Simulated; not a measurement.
Saddle point of C3H10Si, closed shell (C₃H₁₀Si (CC[SiH2]C) → CH₄Si ([CH2][SiH2]) + C₂H₆ (CC); bonds formed: C2–H5; bonds broken: Si1–C2, C4–H5), PBE0-D4/def2-TZVP structure:

```
14
angstrom
Si -0.6952 0.8248 0.9371
C 0.9398 -0.3843 0.1941
C 1.2253 -0.2251 -1.2870
C -2.0340 -0.1525 0.3767
H -0.3778 -0.6449 0.2736
H -0.3653 0.7700 2.3826
H -0.1367 2.0641 0.3144
H 1.5502 0.2900 0.8119
H 1.1648 -1.3881 0.5704
H 0.5599 -0.8586 -1.8802
H 1.0706 0.8077 -1.6095
H 2.2524 -0.4986 -1.5368
H -2.4093 -0.0471 -0.6366
H -2.7446 -0.5572 1.0893
```

Energies are electronic, without zero-point energy. Barriers and step energies count from the start structure reached by relaxing down the imaginary mode; all methods use the PBE0-D4 structures, on which another method's saddle can fall below an end. Program: an electronic-structure code. Basis: def2-TZVPP, with def2-QZVPP for the basis limit. Cores are frozen in the correlated methods. B3LYP uses VWN-RPA correlation. Extrapolation: Hartree–Fock as exp(−7.88 √X), correlation as X^−2.97.

```csv
method,barrier (kJ/mol),step energy (kJ/mol)
SPW92,343.6,222.8
PBE-D4,359.6,202.2
BLYP-D4,371.6,185.3
r2SCAN-D4,377.5,212.9
B97M-V,386.4,207.2
PBE0-D4,384.1,219.5
B3LYP-D4,390.8,201.0
r2SCAN0-D4,?,224.3
BHLYP-D4,419.2,218.7
CAM-B3LYP-D4,402.9,213.2
wB97X-V,406.0,224.6
wB97M-V,396.8,215.0
B2PLYP,?,202.3
PBE-QIDH,400.5,227.3
RPA on PBE,398.5,197.8
HF,464.4,216.5
MP2,?,215.1
CCSD,413.9,210.4
CCSD(T),401.5,205.8
```

Q: Fill in the withheld barriers. (To be estimated.)

A: Computed: MP2 395.4; B2PLYP 396.6; r2SCAN0-D4 393.9 kJ/mol. Each is the energy of the saddle less that of the start structure, by the same method.

For comparison, the barrier by CCSD(T) at an estimated basis limit (MP2 extrapolated from triple and quadruple zeta, plus CCSD(T) − MP2 in triple zeta) is 397.0 kJ/mol.

The T1 diagnostic stays at or below 0.012. The restricted Hartree–Fock reference is unstable towards an unrestricted one at one or more of these structures.

Labels in which every atom is bracketed show which atoms are joined, not bond orders.

For scale, one of the runs: CCSD(T)/def2-TZVPP, 275 basis functions, launched by `dft run in.yaml --threads 4 --pin off --events-out ev --progress --plain --max-ram 9574MiB`. Time: 2.7 min of wall clock on 4 CPU threads of an Arm Neoverse V2; the host was shared. Peak host memory: 7.4 GiB.
